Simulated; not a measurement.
Species: Ga23N23H52 rod of 10 cages (charge 0, multiplicity 1).

Calculation: PBE-D3(BJ)/def2-SVP. No frequencies were computed at this level.

Input:
```yaml
crystal:
  periodic: [false, false, false]
  atoms:
    - { symbol: Ga, position_ang: [1.682859, -0.531574, -0.494699] }
    - { symbol: N, position_ang: [0.573784, -1.714026, 0.591956] }
    - { symbol: N, position_ang: [0.548919, 0.563897, -1.64413] }
    - { symbol: N, position_ang: [2.833702, 0.554546, 0.636093] }
    - { symbol: Ga, position_ang: [-0.605381, -2.80135, -0.518879] }
    - { symbol: Ga, position_ang: [-0.551048, -0.532774, -2.79118] }
    - { symbol: Ga, position_ang: [-0.596899, -0.569489, 1.737204] }
    - { symbol: Ga, position_ang: [-0.530739, 1.701188, -0.503616] }
    - { symbol: Ga, position_ang: [1.68203, 1.713418, -2.770606] }
    - { symbol: Ga, position_ang: [1.712089, 1.661113, 1.749743] }
    - { symbol: Ga, position_ang: [3.959786, 1.701679, -0.505453] }
    - { symbol: N, position_ang: [-1.665554, -1.697006, -1.603191] }
    - { symbol: N, position_ang: [-1.734025, 0.567285, 0.652634] }
    - { symbol: N, position_ang: [0.575544, 0.597496, 2.874264] }
    - { symbol: N, position_ang: [0.527636, 2.795968, 0.627691] }
    - { symbol: N, position_ang: [2.827866, 2.815432, -1.657418] }
    - { symbol: Ga, position_ang: [-2.81167, -0.570148, -0.527535] }
    - { symbol: Ga, position_ang: [1.711133, 3.968065, -0.508084] }
    - { symbol: N, position_ang: [-1.675211, -3.900545, 0.637851] }
    - { symbol: N, position_ang: [-1.689358, -1.713506, 2.899102] }
    - { symbol: N, position_ang: [2.828361, 2.83793, 2.869878] }
    - { symbol: N, position_ang: [5.082179, 2.85194, 0.585291] }
    - { symbol: Ga, position_ang: [-2.829045, -2.83731, -2.783621] }
    - { symbol: Ga, position_ang: [-2.792557, -2.821014, 1.753003] }
    - { symbol: Ga, position_ang: [3.989736, 4.00792, -2.758753] }
    - { symbol: Ga, position_ang: [3.93717, 3.948984, 1.749303] }
    - { symbol: N, position_ang: [-3.96788, -1.690646, 0.615446] }
    - { symbol: N, position_ang: [2.817002, 5.119874, 0.622228] }
    - { symbol: Ga, position_ang: [-2.804895, -5.058263, -0.511874] }
    - { symbol: Ga, position_ang: [6.228716, 3.976535, -0.482221] }
    - { symbol: N, position_ang: [-3.948691, -3.97344, -1.620078] }
    - { symbol: N, position_ang: [5.11831, 5.093155, -1.663303] }
    - { symbol: Ga, position_ang: [-5.093725, -2.832198, -0.517803] }
    - { symbol: Ga, position_ang: [3.955693, 6.22128, -0.521178] }
    - { symbol: N, position_ang: [-3.968731, -3.961077, 2.891838] }
    - { symbol: N, position_ang: [5.134039, 5.094739, 2.878602] }
    - { symbol: N, position_ang: [-3.923637, -6.170499, 0.618118] }
    - { symbol: N, position_ang: [7.370636, 5.084545, 0.614894] }
    - { symbol: Ga, position_ang: [-5.098905, -5.111308, -2.75112] }
    - { symbol: Ga, position_ang: [-5.098504, -5.082985, 1.755276] }
    - { symbol: Ga, position_ang: [6.213671, 6.205252, 1.782333] }
    - { symbol: N, position_ang: [-6.226404, -3.957371, 0.629597] }
    - { symbol: N, position_ang: [5.103708, 7.357206, 0.623292] }
    - { symbol: Ga, position_ang: [-5.061706, -7.363364, -0.471027] }
    - { symbol: N, position_ang: [-6.220805, -6.164817, -1.644536] }
    - { symbol: Ga, position_ang: [-7.354941, -5.086516, -0.500737] }
    - { symbol: H, position_ang: [2.591212, -1.460105, -1.415902] }
    - { symbol: H, position_ang: [1.173301, -2.322431, 1.219731] }
    - { symbol: H, position_ang: [3.467058, -0.032813, 1.233739] }
    - { symbol: H, position_ang: [0.382002, -3.711725, -1.419583] }
    - { symbol: H, position_ang: [0.353281, -1.455523, -3.721521] }
    - { symbol: H, position_ang: [-1.444325, 0.327551, -3.669408] }
    - { symbol: H, position_ang: [-1.480102, 2.59479, -1.407296] }
    - { symbol: H, position_ang: [2.606135, 0.759606, -3.677027] }
    - { symbol: H, position_ang: [0.78071, 2.618371, -3.699688] }
    - { symbol: H, position_ang: [4.86626, 0.791876, -1.421683] }
    - { symbol: H, position_ang: [-2.278226, 1.210049, 1.246046] }
    - { symbol: H, position_ang: [-0.062731, 1.188122, 3.506892] }
    - { symbol: H, position_ang: [1.183166, -0.003976, 3.486539] }
    - { symbol: H, position_ang: [-0.051171, 3.445819, 1.20722] }
    - { symbol: H, position_ang: [-3.727517, 0.339735, -1.399524] }
    - { symbol: H, position_ang: [0.770945, 4.852825, -1.437639] }
    - { symbol: H, position_ang: [-1.041531, -4.550431, 1.228255] }
    - { symbol: H, position_ang: [-2.334819, -1.057038, 3.499714] }
    - { symbol: H, position_ang: [-1.025366, -2.311186, 3.497791] }
    - { symbol: H, position_ang: [2.212203, 3.42688, 3.486226] }
    - { symbol: H, position_ang: [3.437964, 2.215958, 3.44774] }
    - { symbol: H, position_ang: [5.706292, 2.181226, 1.220948] }
    - { symbol: H, position_ang: [-1.912573, -3.72948, -3.670444] }
    - { symbol: H, position_ang: [-3.772618, -1.898413, -3.658207] }
    - { symbol: H, position_ang: [4.851512, 3.057082, -3.672977] }
    - { symbol: H, position_ang: [3.049705, 4.890778, -3.63624] }
    - { symbol: H, position_ang: [-4.567028, -1.055913, 1.240497] }
    - { symbol: H, position_ang: [2.182581, 5.708752, 1.243983] }
    - { symbol: H, position_ang: [-1.910585, -5.95212, -1.395416] }
    - { symbol: H, position_ang: [7.124188, 3.053451, -1.404963] }
    - { symbol: H, position_ang: [5.700641, 5.695355, -2.259402] }
    - { symbol: H, position_ang: [-5.98951, -1.907041, -1.410996] }
    - { symbol: H, position_ang: [3.027994, 7.162188, -1.431141] }
    - { symbol: H, position_ang: [-4.547787, -3.321475, 3.482809] }
    - { symbol: H, position_ang: [-3.362312, -4.56689, 3.433011] }
    - { symbol: H, position_ang: [4.485149, 5.678845, 3.479029] }
    - { symbol: H, position_ang: [5.742494, 4.4817, 3.510867] }
    - { symbol: H, position_ang: [-3.340213, -6.817233, 1.232748] }
    - { symbol: H, position_ang: [7.943726, 4.492205, 1.253205] }
    - { symbol: H, position_ang: [7.960877, 5.718047, -0.007077] }
    - { symbol: H, position_ang: [-4.158721, -5.983317, -3.678726] }
    - { symbol: H, position_ang: [-5.983636, -4.192034, -3.677431] }
    - { symbol: H, position_ang: [-5.966029, -6.004283, 2.636486] }
    - { symbol: H, position_ang: [7.141657, 7.112467, 2.647451] }
    - { symbol: H, position_ang: [-6.834913, -3.326747, 1.277157] }
    - { symbol: H, position_ang: [4.468928, 7.945475, 1.218116] }
    - { symbol: H, position_ang: [5.692035, 7.962155, 0.012399] }
    - { symbol: H, position_ang: [-4.160234, -8.242709, -1.437019] }
    - { symbol: H, position_ang: [-5.985714, -8.267127, 0.419179] }
    - { symbol: H, position_ang: [-6.845735, -6.807787, -2.230701] }
    - { symbol: H, position_ang: [-8.239543, -4.172038, -1.409608] }
    - { symbol: H, position_ang: [-8.236023, -6.018356, 0.427286] }
basis:
  gaussian: { orbitals: def2-svp }
hamiltonian:
  xc: pbe
  dispersion: d3bj
relax:
  max_steps: 150
  f_tol: 0.02
scf:
  lower_state_search: "off"
```

Output:

```
[...]
relax step   3: F+E_penalty+E_count = -1239449.88262962 eV  Δ(F+E_penalty+E_count) = -1.302e0 eV  max|allowed force component| = 5.182e-1 eV/Å  Δτ_max = 0.2000 Å  (36 SCF iters, accepted)
these checks for a lower state are left out or cut short: stability, starts, cluster_reference, orbital_swaps, neighbouring_geometries, increment
15137 factors; their error is unknown
mean field -1239443.68328044 eV, -45548.7152354534 hartree, gradient 3.9e-6 eV, S^2 0.000000; 0 other end points of the search recorded, 0 dependent functions left out
reference -1239443.68343502 eV, -45548.7152411342 hartree; 463, 463 occupied and 855, 855 virtual orbitals, 15137 factors
relax step   4: F+E_penalty+E_count = -1239449.65998198 eV  Δ(F+E_penalty+E_count) = +2.226e-1 eV  max|allowed force component| = 1.076e0 eV/Å  Δτ_max = 0.2000 Å  (27 SCF iters, rejected (line search))
these checks for a lower state are left out or cut short: stability, starts, cluster_reference, orbital_swaps, neighbouring_geometries, increment
15137 factors; their error is unknown
mean field -1239444.12595633 eV, -45548.7315034924 hartree, gradient 2.9e-6 eV, S^2 0.000000; 0 other end points of the search recorded, 0 dependent functions left out
reference -1239444.12611065 eV, -45548.7315091633 hartree; 463, 463 occupied and 855, 855 virtual orbitals, 15137 factors
relax step   5: F+E_penalty+E_count = -1239450.09329314 eV  Δ(F+E_penalty+E_count) = -2.107e-1 eV  max|allowed force component| = 6.147e-2 eV/Å  Δτ_max = 0.0971 Å  (22 SCF iters, accepted)
these checks for a lower state are left out or cut short: stability, starts, cluster_reference, orbital_swaps, neighbouring_geometries, increment
15137 factors; their error is unknown
mean field evaluation 64: about -1239444.1714 eV, gradient 3.3e-4 eV
mean field -1239444.17136214 eV, -45548.7331721250 hartree, gradient 3.2e-6 eV, S^2 0.000000; 0 other end points of the search recorded, 0 dependent functions left out
reference -1239444.17151693 eV, -45548.7331778133 hartree; 463, 463 occupied and 855, 855 virtual orbitals, 15137 factors
relax step   6: F+E_penalty+E_count = -1239450.11437999 eV  Δ(F+E_penalty+E_count) = -2.109e-2 eV  max|allowed force component| = 3.396e-2 eV/Å  Δτ_max = 0.0663 Å  (22 SCF iters, accepted)
these checks for a lower state are left out or cut short: stability, starts, cluster_reference, orbital_swaps, neighbouring_geometries, increment
15137 factors; their error is unknown
mean field -1239444.14776385 eV, -45548.7323049040 hartree, gradient 3.4e-6 eV, S^2 0.000000; 0 other end points of the search recorded, 0 dependent functions left out
reference -1239444.14791854 eV, -45548.7323105887 hartree; 463, 463 occupied and 855, 855 virtual orbitals, 15137 factors
relax step   7: F+E_penalty+E_count = -1239450.08462049 eV  Δ(F+E_penalty+E_count) = +2.976e-2 eV  max|allowed force component| = 2.073e-1 eV/Å  Δτ_max = 0.0729 Å  (22 SCF iters, rejected (line search))
these checks for a lower state are left out or cut short: stability, starts, cluster_reference, orbital_swaps, neighbouring_geometries, increment
15137 factors; their error is unknown
mean field -1239444.18219346 eV, -45548.7335701686 hartree, gradient 3.2e-6 eV, S^2 0.000000; 0 other end points of the search recorded, 0 dependent functions left out
reference -1239444.18234826 eV, -45548.7335758574 hartree; 463, 463 occupied and 855, 855 virtual orbitals, 15137 factors
relax step   8: F+E_penalty+E_count = -1239450.11846983 eV  Δ(F+E_penalty+E_count) = -4.090e-3 eV  max|allowed force component| = 1.334e-2 eV/Å  Δτ_max = 0.0350 Å  (22 SCF iters, accepted)
Total energy: -1239450.11862464 eV, -45548.9517299905 hartree
Atom 0 at     1.714089    -0.639966    -0.690204 Å, force    -0.004391     0.000615     0.002218 eV/Å
Atom 1 at     0.560739    -1.669409     0.582661 Å, force     0.000366     0.006878    -0.006788 eV/Å
Atom 2 at     0.585753     0.592960    -1.612820 Å, force     0.005012     0.007044    -0.004188 eV/Å
Atom 3 at     2.855185     0.624228     0.580557 Å, force     0.000383     0.003561    -0.002876 eV/Å
Atom 4 at    -0.583297    -2.933247    -0.680856 Å, force    -0.006608     0.001115     0.001813 eV/Å
Atom 5 at    -0.613969    -0.602087    -2.879655 Å, force    -0.006048    -0.004495     0.003730 eV/Å
Atom 6 at    -0.612059    -0.608507     1.616396 Å, force    -0.003777    -0.000761     0.000120 eV/Å
Atom 7 at    -0.646314     1.720217    -0.687756 Å, force    -0.000219    -0.002701     0.002171 eV/Å
Atom 8 at     1.672834     1.678683    -2.887057 Å, force    -0.003916    -0.003506     0.007296 eV/Å
Atom 9 at     1.685892     1.690358     1.614669 Å, force    -0.000765    -0.002158    -0.002144 eV/Å
Atom 10 at     4.006232     1.651830    -0.687971 Å, force    -0.003750     0.001120     0.002521 eV/Å
Atom 11 at    -1.708835    -1.700515    -1.611490 Å, force     0.007193     0.004034    -0.002781 eV/Å
Atom 12 at    -1.674504     0.565589     0.585375 Å, force     0.008265    -0.002922    -0.003279 eV/Å
Atom 13 at     0.578000     0.579436     2.843887 Å, force     0.003236     0.000599    -0.000922 eV/Å
Atom 14 at     0.619574     2.860674     0.582300 Å, force     0.004434    -0.001204    -0.004338 eV/Å
Atom 15 at     2.877706     2.882650    -1.614406 Å, force     0.003013     0.005578    -0.001267 eV/Å
Atom 16 at    -2.940779    -0.578698    -0.675451 Å, force    -0.002258    -0.006291     0.000395 eV/Å
Atom 17 at     1.647122     4.011212    -0.687141 Å, force     0.002960    -0.002602     0.002422 eV/Å
Atom 18 at    -1.736103    -3.956344     0.589938 Å, force    -0.004554     0.007797    -0.004739 eV/Å
Atom 19 at    -1.707213    -1.706681     2.853655 Å, force     0.002051     0.000083    -0.004772 eV/Å
Atom 20 at     2.867273     2.870419     2.840334 Å, force     0.000059    -0.000534     0.000369 eV/Å
Atom 21 at     5.146126     2.919969     0.588261 Å, force    -0.002583     0.000617    -0.008192 eV/Å
Atom 22 at    -2.897461    -2.887713    -2.867839 Å, force    -0.003850    -0.003840     0.002456 eV/Å
Atom 23 at    -2.914695    -2.916313     1.644573 Å, force     0.001434     0.000178     0.001149 eV/Å
Atom 24 at     3.942453     3.951327    -2.889834 Å, force    -0.001452     0.000967     0.008164 eV/Å
Atom 25 at     3.999525     4.003680     1.646777 Å, force    -0.004457    -0.004502     0.002397 eV/Å
Atom 26 at    -3.958856    -1.736954     0.595096 Å, force     0.006938    -0.003715    -0.006378 eV/Å
Atom 27 at     2.917610     5.150786     0.586917 Å, force    -0.000845     0.000943    -0.005406 eV/Å
Atom 28 at    -2.897727    -5.229863    -0.637310 Å, force    -0.003228    -0.002275     0.005103 eV/Å
Atom 29 at     6.326030     3.939851    -0.618656 Å, force     0.004263    -0.002181     0.005848 eV/Å
Atom 30 at    -4.004181    -4.000386    -1.615130 Å, force     0.004008     0.002392    -0.005543 eV/Å
Atom 31 at     5.146134     5.146706    -1.544240 Å, force     0.000211    -0.003365    -0.007397 eV/Å
Atom 32 at    -5.233158    -2.898853    -0.631196 Å, force    -0.002972    -0.002142     0.003702 eV/Å
Atom 33 at     3.940474     6.328937    -0.619738 Å, force    -0.004154     0.001912     0.004708 eV/Å
Atom 34 at    -3.974237    -3.982578     2.890582 Å, force     0.001125    -0.001091    -0.001599 eV/Å
Atom 35 at     5.139647     5.145127     2.887186 Å, force     0.002035     0.001650    -0.001420 eV/Å
Atom 36 at    -4.045421    -6.222463     0.639328 Å, force     0.000920     0.002526    -0.005619 eV/Å
Atom 37 at     7.374889     5.180446     0.724453 Å, force    -0.000165     0.000070    -0.000039 eV/Å
Atom 38 at    -5.158262    -5.153827    -2.852534 Å, force    -0.002957    -0.004044     0.013339 eV/Å
Atom 39 at    -5.276032    -5.283908     1.790467 Å, force     0.003414     0.004474     0.012198 eV/Å
Atom 40 at     6.396714     6.396901     1.924923 Å, force    -0.001962    -0.000930     0.011013 eV/Å
Atom 41 at    -6.219962    -4.051766     0.645311 Å, force     0.003782    -0.000556    -0.008309 eV/Å
Atom 42 at     5.182748     7.376482     0.723105 Å, force     0.001576     0.001289     0.000631 eV/Å
Atom 43 at    -5.186883    -7.550225    -0.480488 Å, force     0.004422    -0.001110     0.004609 eV/Å
Atom 44 at    -6.244076    -6.245577    -1.534935 Å, force    -0.000293     0.001250    -0.004993 eV/Å
Atom 45 at    -7.547830    -5.195183    -0.472419 Å, force     0.000529     0.003570     0.003710 eV/Å
Atom 46 at     2.809313    -1.545242    -1.356665 Å, force     0.000584    -0.000485    -0.001322 eV/Å
Atom 47 at     1.148764    -2.308318     1.138772 Å, force     0.000432    -0.001502     0.001680 eV/Å
Atom 48 at     3.443947    -0.014002     1.136862 Å, force    -0.000423    -0.001926     0.002138 eV/Å
Atom 49 at     0.509415    -3.841203    -1.351107 Å, force     0.000629    -0.000520    -0.000733 eV/Å
Atom 50 at     0.452522    -1.522062    -3.607347 Å, force     0.000540    -0.000242    -0.002673 eV/Å
Atom 51 at    -1.536336     0.467995    -3.599562 Å, force     0.000603    -0.000541    -0.001416 eV/Å
Atom 52 at    -1.552416     2.816402    -1.351675 Å, force    -0.000069    -0.000265    -0.001230 eV/Å
Atom 53 at     2.755087     0.770093    -3.604465 Å, force     0.001615    -0.000424    -0.003332 eV/Å
Atom 54 at     0.767111     2.762046    -3.606781 Å, force     0.000551    -0.000108    -0.001812 eV/Å
Atom 55 at     5.115271     0.766514    -1.358590 Å, force     0.000245     0.000993    -0.000660 eV/Å
Atom 56 at    -2.312204     1.153171     1.143375 Å, force    -0.001214     0.000666     0.000588 eV/Å
Atom 57 at    -0.013337     1.150483     3.465402 Å, force    -0.002601     0.000561    -0.000514 eV/Å
Atom 58 at     1.151660    -0.014167     3.460884 Å, force    -0.000417    -0.001257     0.000011 eV/Å
Atom 59 at    -0.017903     3.449784     1.139053 Å, force    -0.001833    -0.000051     0.002740 eV/Å
Atom 60 at    -3.854035     0.513384    -1.339675 Å, force     0.000951     0.000410    -0.000840 eV/Å
Atom 61 at     0.760686     5.119917    -1.356642 Å, force     0.000552     0.000371    -0.000605 eV/Å
Atom 62 at    -1.151508    -4.602788     1.140530 Å, force     0.001735    -0.001804     0.001366 eV/Å
Atom 63 at    -2.304758    -1.139835     3.472509 Å, force    -0.002491     0.001528     0.001565 eV/Å
Atom 64 at    -1.138494    -2.302556     3.472434 Å, force     0.000708    -0.002337     0.001170 eV/Å
Atom 65 at     2.278261     3.442614     3.463555 Å, force    -0.002740     0.000945    -0.000780 eV/Å
Atom 66 at     3.440837     2.280115     3.461088 Å, force     0.000662    -0.002196    -0.000102 eV/Å
Atom 67 at     5.720827     2.272082     1.148021 Å, force     0.002975    -0.004246     0.004853 eV/Å
Atom 68 at    -1.847199    -3.818426    -3.610048 Å, force    -0.001656     0.000255     0.000110 eV/Å
Atom 69 at    -3.833124    -1.836252    -3.601890 Å, force    -0.000748    -0.000424    -0.002063 eV/Å
Atom 70 at     5.074680     3.097335    -3.592723 Å, force     0.002424     0.000793    -0.000298 eV/Å
Atom 71 at     3.084856     5.091940    -3.575231 Å, force     0.000092     0.002140    -0.003730 eV/Å
Atom 72 at    -4.605461    -1.155097     1.148398 Å, force    -0.001278     0.002121     0.001539 eV/Å
Atom 73 at     2.270922     5.727397     1.146270 Å, force    -0.002799     0.000770     0.003322 eV/Å
Atom 74 at    -1.812788    -6.147417    -1.316964 Å, force    -0.000050    -0.000347    -0.000976 eV/Å
Atom 75 at     7.467466     3.152554    -1.349048 Å, force    -0.000155     0.002127     0.000396 eV/Å
Atom 76 at     5.680405     5.679511    -2.248139 Å, force     0.002593     0.003639    -0.001573 eV/Å
Atom 77 at    -6.155434    -1.814715    -1.305776 Å, force    -0.000436    -0.000177    -0.000817 eV/Å
Atom 78 at     3.155730     7.471836    -1.350313 Å, force     0.001451     0.001079     0.000626 eV/Å
Atom 79 at    -4.578230    -3.428151     3.513318 Å, force    -0.000431     0.001113     0.000123 eV/Å
Atom 80 at    -3.415657    -4.587737     3.508530 Å, force     0.000187     0.000777    -0.000220 eV/Å
Atom 81 at     4.545556     5.704903     3.518302 Å, force    -0.004027     0.000106     0.000759 eV/Å
Atom 82 at     5.695532     4.552358     3.522921 Å, force     0.001139    -0.004256     0.000879 eV/Å
Atom 83 at    -3.454746    -6.863756     1.190517 Å, force     0.001989     0.000733     0.002316 eV/Å
Atom 84 at     8.014632     4.578094     1.265814 Å, force     0.002720     0.000003    -0.002372 eV/Å
Atom 85 at     8.016230     5.731846     0.131974 Å, force     0.000122     0.002787    -0.000820 eV/Å
Atom 86 at    -4.184389    -6.146118    -3.626465 Å, force    -0.000789    -0.001986    -0.003237 eV/Å
Atom 87 at    -6.154574    -4.180399    -3.621679 Å, force    -0.003192    -0.000203    -0.003492 eV/Å
Atom 88 at    -5.999484    -6.012426     2.990010 Å, force     0.001520     0.001773    -0.001282 eV/Å
Atom 89 at     7.249677     7.248364     2.936923 Å, force    -0.003074    -0.003008     0.001686 eV/Å
Atom 90 at    -6.861342    -3.463838     1.199240 Å, force     0.000360     0.002541     0.004255 eV/Å
Atom 91 at     4.581652     8.017980     1.263819 Å, force    -0.000179     0.002217    -0.003174 eV/Å
Atom 92 at     5.735409     8.016239     0.130017 Å, force     0.001942    -0.001290    -0.000081 eV/Å
Atom 93 at    -4.155336    -8.364598    -1.375487 Å, force    -0.002120    -0.004755     0.000326 eV/Å
Atom 94 at    -6.087088    -8.307785     0.601373 Å, force    -0.000347     0.004833    -0.000404 eV/Å
Atom 95 at    -6.827073    -6.827467    -2.160386 Å, force    -0.002287    -0.002854    -0.001180 eV/Å
Atom 96 at    -8.370624    -4.165332    -1.361546 Å, force    -0.004315    -0.001391     0.000379 eV/Å
Atom 97 at    -8.296492    -6.101333     0.610709 Å, force     0.003925    -0.000022    -0.000179 eV/Å
Dipole moment:     7.069266     7.061408     7.559297 e Å
Checks for a lower state left out: stability, starts, cluster_reference, orbital_swaps, neighbouring_geometries, increment
```

Cost: about 70 core-minutes (a rough figure).
